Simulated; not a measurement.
NO, charge -1, singlet, at a GFN2-xTB geometry (a state made from the parent by changing its charge) (a gas-phase anion, which may not be bound at this level); B3LYP/STO-3G.

Here is a job for the program.
Input:
```yaml
crystal:
  periodic: [false, false, false]
  atoms:
    - {symbol: N, position_ang: [-0.00000000, -0.00000000, -0.69049269]}
    - {symbol: O, position_ang: [0.00000000, 0.00000000, 0.60418110]}
basis:
  gaussian:
    orbitals: STO-3G
hamiltonian:
  xc: b3lyp
total_charge: -1
accuracy: high
```

Problem. What does the program print? Leave out banner, timings and long lists.

Solution. 
```
Functional definition: B3LYP
149 factors; integrals over basis functions are off by at most 3.9e-8 eV
mean field evaluation 1: about -3476.3875 eV, gradient 3.5e1 eV
mean field evaluation 2: about -3470.9795 eV, gradient 4.9e1 eV
mean field evaluation 4: about -3479.8270 eV, gradient 9.7e-2 eV
mean field evaluation 8: about -3479.8139 eV, gradient 3.1e-2 eV
mean field evaluation 16: about -3479.8139 eV, gradient 2.3e-10 eV
mean field -3479.81386742 eV, -127.8808009253 hartree, gradient 6.8e-9 eV, S^2 0.000000; 0 other end points of the search recorded, 0 dependent functions left out
reference -3479.81388141 eV, -127.8808014394 hartree; 8, 8 occupied and 2, 2 virtual orbitals, 149 factors
Total energy: -3479.81388141 eV, -127.8808014394 hartree
```
